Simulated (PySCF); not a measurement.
Species: Ga(AsMe3)H3, C3H12AsGa.
Bonds: Ga1–As2, As2–C3, As2–C4, As2–C5. Hydrogens: H15, H16, H17 on Ga1; H6, H7, H8 on C3; H9, H10, H11 on C4; H12, H13, H14 on C5.

Computed by this run: PySCF 2.14.0, PBE0-D3(BJ)/def2-SVP geometry optimisation, gas phase; density fitting, grid level 1; the optimiser is geomeTRIC in internal coordinates, started from a GFN1-xTB structure with every atom displaced at random (about 0.03 Å).

Step 0: E = -116490.6104 eV
```
atom  x, y, z in Å  |  force x, y, z in eV/Å
Ga1     0.0810   -0.0526   -2.7135   -1.482   2.096   0.354
As2    -0.0130   -0.0195   -0.1039    1.272   0.049  -0.113
C3      0.6374    1.5525    0.8285    4.234  -1.123   0.366
C4     -1.6164   -0.1752    0.8128   -4.604  -0.419   1.127
C5      0.9905   -1.4217    0.8209   -2.742   1.800   2.716
H6      0.6291    1.4522    1.9274   -0.244  -0.300  -0.115
H7      0.1633    2.4446    0.5846   -1.436   1.860  -0.833
H8      1.7850    1.7534    0.5735   -2.226  -0.557   0.304
H9     -2.3889    0.6478    0.6026    1.181  -0.758  -0.220
H10    -2.2122   -1.1221    0.5767    0.904   0.878  -0.109
H11    -1.6267   -0.1775    1.9321    0.836   0.029  -0.484
H12     0.6603   -2.3861    0.5843   -0.772  -1.798  -0.759
H13     1.9727   -1.3195    0.5764    3.438   0.272  -0.755
H14     0.8498   -1.3008    1.9530    0.261   0.002  -1.367
H15     1.5425   -0.0103   -2.9601    1.575   0.005  -0.127
H16    -0.7418    1.4007   -2.9350    0.512  -0.849   0.184
H17    -0.7412   -1.2665   -3.0001   -0.707  -1.186  -0.168
```

Step 1: E = -116491.5337 eV
```
atom  x, y, z in Å  |  force x, y, z in eV/Å
Ga1     0.0597   -0.0128   -2.6532   -0.286   0.227   0.144
As2    -0.0152   -0.0036   -0.0774    0.130  -0.143   0.024
C3      0.6922    1.5557    0.8194    0.333   0.325   0.151
C4     -1.7166   -0.1778    0.8144   -0.963  -0.111   0.337
C5      1.0101   -1.3970    0.8127   -0.150   0.027   0.093
H6      0.6617    1.4342    1.9131   -0.172  -0.016  -0.030
H7      0.1569    2.4709    0.5260   -0.125  -0.120   0.005
H8      1.7457    1.7045    0.5456    0.043  -0.095  -0.152
H9     -2.4112    0.6378    0.5565    0.253   0.117  -0.190
H10    -2.2500   -1.1000    0.5318    0.273  -0.055  -0.168
H11    -1.6527   -0.1833    1.9158    0.350   0.023  -0.076
H12     0.6338   -2.3872    0.5184    0.072   0.032  -0.101
H13     2.0709   -1.2999    0.5441   -0.018  -0.059  -0.054
H14     0.8933   -1.2891    1.8992    0.060   0.004   0.079
H15     1.6207   -0.0028   -2.8586    0.055  -0.053   0.007
H16    -0.7261    1.3566   -2.8278    0.068   0.008  -0.060
H17    -0.8019   -1.3068   -2.9198    0.078  -0.110  -0.009
```

Question: Estimate the geometry and energy of step 2. (The exact step hangs on the optimiser's Hessian estimate; all steps are aligned on step 1, rigid shifts and turns removed.)

Answer: E = -116491.5890 eV, largest force 0.299 eV/Å
```
atom  x, y, z in Å  |  force x, y, z in eV/Å
Ga1     0.0402    0.0006   -2.6234   -0.120   0.047   0.095
As2    -0.0173   -0.0027   -0.0614    0.152  -0.084   0.004
C3      0.7011    1.5669    0.8204   -0.018   0.149   0.022
C4     -1.7331   -0.1796    0.8130   -0.273  -0.010   0.122
C5      1.0039   -1.4032    0.8192    0.002  -0.035  -0.054
H6      0.6517    1.4523    1.9133   -0.037   0.018  -0.011
H7      0.1370    2.4613    0.5114    0.016  -0.096   0.027
H8      1.7486    1.7034    0.5228    0.050  -0.016  -0.055
H9     -2.3886    0.6539    0.5252    0.046   0.051  -0.049
H10    -2.2255   -1.1108    0.5004    0.070  -0.040  -0.053
H11    -1.6254   -0.1839    1.9083    0.065   0.007  -0.025
H12     0.6251   -2.3866    0.5008    0.055   0.063  -0.009
H13     2.0638   -1.3137    0.5317   -0.108  -0.033   0.000
H14     0.9087   -1.3118    1.9100    0.018  -0.005   0.039
H15     1.6102    0.0007   -2.8162   -0.018  -0.043  -0.008
H16    -0.7279    1.3684   -2.8297    0.010   0.045  -0.040
H17    -0.8009   -1.3158   -2.8857    0.090  -0.016  -0.006
```

The energy changes by -0.0553 eV. The first-order estimate −F·Δx gives -0.0864 eV and the mean of the old and new forces, exact on a quadratic surface, -0.0555 eV. The step makes an angle of 58° with the force vector and moves no atom by more than 0.044 Å.

The cost below is that of the whole optimisation. On one thread of an Intel Xeon at 2.50 GHz, shared host, this took 5.9 min wall, 4.8 min CPU and 0.71 GiB of memory at its peak.
